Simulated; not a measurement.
Program: an electronic-structure code.

input.yaml

```yaml
crystal:
  periodic: [false, false, false]
  atoms:
    - { symbol: O, position_ang: [-1.104196, -0.703235, -0.247601] }
    - { symbol: Ge, position_ang: [0.373765, 0.264777, -0.52711] }
    - { symbol: O, position_ang: [1.190771, 0.194629, 1.044746] }
    - { symbol: H, position_ang: [-1.577085, -0.922848, -1.057701] }
    - { symbol: H, position_ang: [0.044543, 1.780979, -0.70685] }
    - { symbol: H, position_ang: [1.114202, -0.678402, 1.448415] }
magnetization:
  spin_polarized: true
  initial_magnetization: 1
basis:
  gaussian: { orbitals: def2-SVP }
hamiltonian:
  xc: r2scanh
neb:
  order_check: false
  images: 5
  f_tol: 0.03
  max_iterations: 8
  initial_path: idpp
  final_atoms:
    - { symbol: O, position_ang: [-1.29986468, -0.3293707, -0.67402964] }
    - { symbol: Ge, position_ang: [0.35227206, 0.33739498, -0.55001729] }
    - { symbol: O, position_ang: [0.99919424, 0.13279019, 1.10222511] }
    - { symbol: H, position_ang: [-1.34936874, -1.28733952, -0.5844878] }
    - { symbol: H, position_ang: [0.14408178, 1.86193298, -0.6812684] }
    - { symbol: H, position_ang: [1.19568535, -0.77950793, 1.34147702] }
  optimiser: quickmin
```

Run as:

```bash
$ dft run input.yaml --threads 2 --pin off --max-ram 3072MiB --backend cpu --events-out ev --progress --plain --runs-dir out
```

**Question.** What happens when this is run?

**Answer.** The input was rejected before any iteration.

```
Error: YAML parse error: error: line 30 column 14: unknown variant `quickmin`, expected one of quadratic_models, fire, lbfgs
  --> <input>:30:14
   |
28 |     - { symbol: H, position_ang: [0.14408178, 1.86193298, -0.6812684] }
29 |     - { symbol: H, position_ang: [1.19568535, -0.77950793, 1.34147702] }
30 |   optimiser: quickmin
   |              ^ unknown variant `quickmin`, expected one of quadratic_models, fire, lbfgs
```

The r2SCANh/def2-SVP path search behind this (6 atoms in its input) lasted 0.02 s of wall time on 2 threads of Arm Neoverse V2. The host was shared with other jobs. The program was a development build.
